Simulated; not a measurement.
Reactions of C2H8BN, SMILES `CBCN`.

Computed with an electronic-structure code on PBE0-D4/def2-TZVP structures; ΔE is electronic, products minus reactants. CCSD(T)/CBS adds triple-zeta CCSD(T) − MP2 to the extrapolated MP2 energy (def2 sets, frozen cores). This one scheme is used for every species, atoms too. Open shells (•) are unrestricted, without spin–orbit coupling. Spin–orbit coupling would lower the free atoms: a little for B, C. def2 core potentials past Kr. For Te outer-core shells are correlated without core-valence functions, so the limit isn't a true one: a few kJ/mol of doubt a bond, and 10 to 20 or more in all where bonds break to atoms. Each species was taken in one conformer, which may not be the lowest.

```
                                                 reaction  HF/CBS(def2) (kJ/mol)
                              `CBCN` + NH₃ → `NBCN` + CH₄                   -132
                       `CBCN` → `CBN` + `[CH2]` (triplet)                    114
                `CBCN` + `O=C(O)O` → `CBOC(=O)O` + CH₃NH₂                   -125
                         `CBCN` + H₂Te → `NCB[TeH]` + CH₄                    -56
  `CBCN` + `[SiH3]N[SiH3]` → `CBN([SiH3])[SiH3]` + CH₃NH₂                   -106
                           `CBCN` → B• + 2 C• + 8 H• + N•                   3309
                          `CBCN` + CH₃NH₂ → `CNBCN` + CH₄                   -136
                              `CBCN` + H–F → `CBCF` + NH₃                     -5
                              `CBCN` + H₂O → `CBCO` + NH₃                     10
`CBCN` + `BO[SiH](O)[SiH3]` → `CB[SiH](O)[SiH3]` + `BOCN`                    191
```

(1) Give the CCSD(T)/CBS values in the same order. (An estimate is asked.)

Largest T1 diagnostic: 0.014, for `CBOC(=O)O`.

Results:

(1) The calculation gave: -131, 255, -115, -77, -117, 4421, -143, 14, 16, 174 kJ/mol.

Wall times of runs on species here (2 to 15 atoms): PBE0-D4/def2-TZVP relaxation (21 runs), 0.76 to 77 s each on 2 to 4 threads, plus one NVIDIA H100 GPU for one of the runs; PBE0-D4/def2-TZVP vibrational analysis (16 runs), 0.8 s to 3.5 min each on 2 threads, plus one NVIDIA H100 GPU for one of the runs. They ran on various AMD EPYC, Arm Neoverse and Intel Xeon processors (where recorded). Some hosts and some GPUs were shared, and the program was a development build.
